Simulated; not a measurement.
Values are calculated unless marked as measured or tabulated.
Q: All-electron atom: Po in [Hg] 6p4 (the NIST ground configuration). Level of theory: Dirac Kohn-Sham, BLYP, spin-unpolarised, spherical densities, finite nucleus; open shells are shared between the two j in proportion to 2j + 1; Fermi nuclear charge, rms radius 5.5628 fm (a radial shooting solver on a logarithmic mesh with Libxc functionals). Some entries of the table are withheld. Estimate them.

orbital,occ.,eigenvalue (eV),r(max) (bohr),<1/r> (bohr^-1)
1s1/2,2,-93042.99,0.009479,105.1
2s1/2,2,-16778.45,0.05548,26.12
2p1/2,2,-16137.13,0.04040,26.08
2p3/2,4,-13680.37,0.04835,20.52
3s1/2,2,-4071.133,0.1562,9.568
3p1/2,2,(1),0.1452,9.483
3p3/2,4,(2),0.1612,8.026
3d3/2,4,-2746.323,0.1249,7.927
3d5/2,6,-2629.749,0.1293,7.608
4s1/2,2,-946.1289,0.3501,4.074
4p1/2,2,-818.1222,0.3471,3.966
4p3/2,4,-681.1631,0.3793,3.462
4d3/2,4,-472.4826,(3),3.269
4d5/2,6,-446.9265,(4),3.157
4f5/2,6,-175.4910,0.3324,2.836
5s1/2,2,-170.8919,0.7540,1.720
4f7/2,8,-169.5125,0.3368,2.793
5p1/2,2,-125.7419,0.7866,1.600
5p3/2,4,-98.5432,0.8620,1.415
5d3/2,4,-34.8676,0.9820,1.143
5d5/2,6,-31.4255,1.011,1.100
6s1/2,2,-16.6687,1.789,0.6298
6p1/2,1.33333,-7.2759,2.092,0.5055
6p3/2,2.66667,-4.8544,2.393,0.4290

A: 
(1) 3p1/2 eigenvalue (eV): -3778.923
(2) 3p3/2 eigenvalue (eV): -3226.995
(3) 4d3/2 r(max) (bohr): 0.3696
(4) 4d5/2 r(max) (bohr): 0.3793

Cost: the run behind this took 5.5 s (wall time) on one thread (processor not recorded).
